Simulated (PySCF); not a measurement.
H$_{3}$Si$_{2}$, charge +1, singlet, at a GFN2-xTB geometry (a state made from the parent by changing its charge), atoms displaced at random by about 0.03 Å a coordinate. Base run: PBE0/STO-3G, gradient (PySCF).

Input for PySCF:
```python
from pyscf import gto, scf, dft

mol = gto.Mole()
mol.atom = '''
    Si    1.386954   -0.021938   -0.009809
    Si   -1.034233    0.035982   -0.008758
    H    -1.468076    1.450457   -0.253429
    H    -1.419395   -0.506718    1.323425
    H    -1.490679   -0.860556   -1.078939
'''
mol.basis = 'sto-3g'
mol.charge = 1
mol.spin = 0
mol.verbose = 4
mol.build()

mf = dft.RKS(mol)
mf.xc = 'pbe0'
mf.kernel()
g = mf.nuc_grad_method()
grad = g.kernel()
```

The coordinate followed is x of atom 3.

The base run was repeated with changes; each row names its change, and settings that it needs were set with it.

```csv
change,dE/dx (Eh/bohr),net force (Eh/bohr)
base,-0.007558,0.000005
density fitting = on,-0.007554,0.000005
finite difference step (bohr) = 0.01; conv_tol = 1e-11,-0.007558,-
conv_tol = 1e-11,-0.007558,0.000005
grids.level = 5; grid_response = off,-0.007557,0.000000
finite difference step (bohr) = 0.05; conv_tol = 1e-11,-0.007572,-
grids.level = 1; grid_response = on,-0.007563,0.000000
grids.level = 0; grid_response = on,-0.007479,0.000000
conv_tol = 1e-6,-0.007559,0.000005
grids.level = 5; grid_response = on,-0.007557,0.000000
finite difference step (bohr) = 1e-3; conv_tol = 1e-11,-0.007558,-
grids.level = 0; grid_response = off,-0.007098,0.005327
```

The net force is zero for an exact gradient.
